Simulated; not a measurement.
An input meant for Mn(S2COMe)3 (C6H9MnO3S6) (charge 0, quintet).

```yaml
crystal:
  periodic: [false, false, false]
  atoms:
    - {symbol: Mn, position_ang: [-0.293952, -0.380814, 0.250054]}
    - {symbol: S, position_ang: [-0.252303, -0.145728, 2.620878]}
    - {symbol: C, position_ang: [1.405695, 0.275379, 2.442659]}
    - {symbol: O, position_ang: [2.029850, 0.542831, 3.580950]}
    - {symbol: C, position_ang: [3.413617, 0.898728, 3.550012]}
    - {symbol: S, position_ang: [2.154025, 0.333767, 0.928893]}
    - {symbol: H, position_ang: [3.694904, 1.068546, 4.595927]}
    - {symbol: H, position_ang: [4.009338, 0.083204, 3.112831]}
    - {symbol: H, position_ang: [3.561266, 1.810648, 2.951860]}
    - {symbol: S, position_ang: [-2.868774, -0.390657, 0.014539]}
    - {symbol: C, position_ang: [-2.564555, 1.247041, -0.250329]}
    - {symbol: O, position_ang: [-3.602594, 2.040911, -0.465668]}
    - {symbol: C, position_ang: [-3.397697, 3.439139, -0.675549]}
    - {symbol: S, position_ang: [-0.955633, 1.869425, -0.234487]}
    - {symbol: H, position_ang: [-4.397569, 3.863354, -0.824218]}
    - {symbol: H, position_ang: [-2.914133, 3.894166, 0.202640]}
    - {symbol: H, position_ang: [-2.771544, 3.608011, -1.565258]}
    - {symbol: S, position_ang: [0.051241, -2.741819, 0.307471]}
    - {symbol: C, position_ang: [0.269816, -2.557839, -1.372729]}
    - {symbol: O, position_ang: [0.491523, -3.646530, -2.080078]}
    - {symbol: C, position_ang: [0.656860, -3.538989, -3.499733]}
    - {symbol: S, position_ang: [0.184134, -0.994400, -2.046548]}
    - {symbol: H, position_ang: [0.820354, -4.563316, -3.852128]}
    - {symbol: H, position_ang: [-0.248020, -3.110935, -3.956397]}
    - {symbol: H, position_ang: [1.524130, -2.904132, -3.735613]}
basis:
  gaussian: {orbitals: def2-TZVP, fitting: {mean_field: def2-universal-jkfit}}
magnetization: {spin_polarized: true, initial_magnetization: 4}
hamiltonian: {xc: {name: HF}}
correlation: {active_space: {window: {electrons: 40, orbitals: 30}}}
scf: {omitted_lower_state_checks: [starts]}
```

```sh
$ dft run in.yaml --threads 2 --pin off --events-out ev --progress --plain --max-ram 22528MiB --backend cuda --devices 0, --max-vram 18GiB
```

(1) Predict how the program answers.

Results:

(1) The program refused the input.
```
Error: invalid value for `correlation.active_space`: it starts from restricted Hartree–Fock orbitals; set hamiltonian.xc: hf without magnetization.spin_polarized
```

Time and hardware: the run behind this (25 atoms in its input) lasted 0.05 s of wall time on one NVIDIA H100 GPU, with 2 threads of AMD EPYC 7R13. The host and GPU were shared with other jobs. The program was a development build.
